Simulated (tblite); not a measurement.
Species: C₃H₆OSSi.
SMILES with atom numbers: `[CH2:1]=[C:2]([CH:3]=[O:4])[SiH2:5][SH:6]` (hydrogens: H7, H8 on C1; H9 on C3; H10, H11 on Si5; H12 on S6)

Computed with GFN2-xTB (tblite), gas phase: L-BFGS steps from a force-field or distance-geometry start until the largest atomic force falls under 0.01 eV/Å.

Step 3: E = -503.1758 eV
```
atom  x, y, z in Å  |  force x, y, z in eV/Å
C1     -1.1588    1.2401    0.2915    0.028  -0.050  -0.022
C2     -0.6602    0.0533   -0.0605    0.048   0.039   0.072
C3     -1.5732   -1.0025   -0.5106    0.037   0.002  -0.035
O4     -1.2372   -2.1077   -0.8559    0.164   0.159   0.087
Si5     1.1619   -0.4520   -0.0262   -0.070  -0.099  -0.056
S6      2.3524    1.2151    0.6598   -0.095  -0.023  -0.010
H7     -0.5472    2.0595    0.6311    0.095  -0.061  -0.007
H8     -2.2193    1.4345    0.2474   -0.086   0.026  -0.006
H9     -2.6396   -0.7067   -0.5204   -0.050   0.014   0.008
H10     1.6292   -0.7674   -1.3676    0.007  -0.013  -0.088
H11     1.3851   -1.5417    0.9138   -0.024  -0.033   0.051
H12     3.5081    0.5747    0.5717   -0.054   0.040   0.007
```

Step 4: E = -503.1787 eV
```
atom  x, y, z in Å  |  force x, y, z in eV/Å
C1     -1.1588    1.2392    0.2909   -0.010   0.060   0.018
C2     -0.6584    0.0541   -0.0584   -0.048  -0.036   0.012
C3     -1.5733   -1.0019   -0.5117    0.048   0.187   0.063
O4     -1.2323   -2.1039   -0.8536    0.179  -0.024   0.015
Si5     1.1604   -0.4553   -0.0281   -0.016  -0.069  -0.028
S6      2.3503    1.2146    0.6596   -0.120  -0.039  -0.020
H7     -0.5445    2.0578    0.6309    0.061  -0.069  -0.012
H8     -2.2214    1.4351    0.2472   -0.004   0.009  -0.006
H9     -2.6406   -0.7063   -0.5201   -0.027   0.001  -0.003
H10     1.6292   -0.7676   -1.3696    0.004  -0.018  -0.086
H11     1.3844   -1.5424    0.9150   -0.025  -0.034   0.042
H12     3.5062    0.5760    0.5719   -0.042   0.033   0.006
```

Step 5: E = -503.1829 eV
```
atom  x, y, z in Å  |  force x, y, z in eV/Å
C1     -1.1600    1.2403    0.2907    0.029   0.014   0.021
C2     -0.6567    0.0541   -0.0549   -0.189   0.062  -0.019
C3     -1.5725   -0.9982   -0.5127    0.047   0.285   0.158
O4     -1.2203   -2.0966   -0.8489    0.149  -0.193  -0.065
Si5     1.1581   -0.4631   -0.0323    0.035  -0.012   0.013
S6      2.3443    1.2127    0.6589   -0.151  -0.061  -0.033
H7     -0.5386    2.0531    0.6302    0.026  -0.027  -0.001
H8     -2.2244    1.4362    0.2468    0.075   0.005  -0.003
H9     -2.6425   -0.7057   -0.5196    0.031  -0.029  -0.025
H10     1.6293   -0.7683   -1.3747   -0.003  -0.027  -0.077
H11     1.3825   -1.5442    0.9180   -0.024  -0.040   0.026
H12     3.5019    0.5790    0.5724   -0.024   0.023   0.005
```

**Question.** Estimate the geometry and energy of step 6. (The exact step hangs on the optimiser's Hessian estimate; all steps are aligned on step 5, rigid shifts and turns removed.)

**Answer.** E = -503.1863 eV, largest force 0.228 eV/Å
```
atom  x, y, z in Å  |  force x, y, z in eV/Å
C1     -1.1605    1.2406    0.2905   -0.011   0.173   0.081
C2     -0.6577    0.0564   -0.0511   -0.121  -0.045  -0.084
C3     -1.5707   -0.9928   -0.5120    0.054   0.156   0.157
O4     -1.2063   -2.0897   -0.8444    0.070  -0.149  -0.072
Si5     1.1562   -0.4713   -0.0363    0.021   0.027   0.026
S6      2.3356    1.2097    0.6575   -0.142  -0.069  -0.038
H7     -0.5319    2.0483    0.6297   -0.016   0.004   0.006
H8     -2.2263    1.4375    0.2463    0.137   0.010   0.003
H9     -2.6437   -0.7057   -0.5196    0.081  -0.061  -0.042
H10     1.6293   -0.7696   -1.3811   -0.020  -0.030  -0.043
H11     1.3802   -1.5467    0.9214   -0.026  -0.038   0.002
H12     3.4970    0.5826    0.5730   -0.028   0.023   0.004
```

The energy changes by -0.0034 eV. The first-order estimate −F·Δx gives -0.0051 eV and the mean of the old and new forces, exact on a quadratic surface, -0.0034 eV. The step makes an angle of 68° with the force vector and moves no atom by more than 0.016 Å.

The cost below is that of the whole relaxation. Time: 0.22 s. Hardware: one thread, Intel Xeon Platinum 8488C (x86_64), shared host with 96 logical CPUs at a one-minute load of 46.
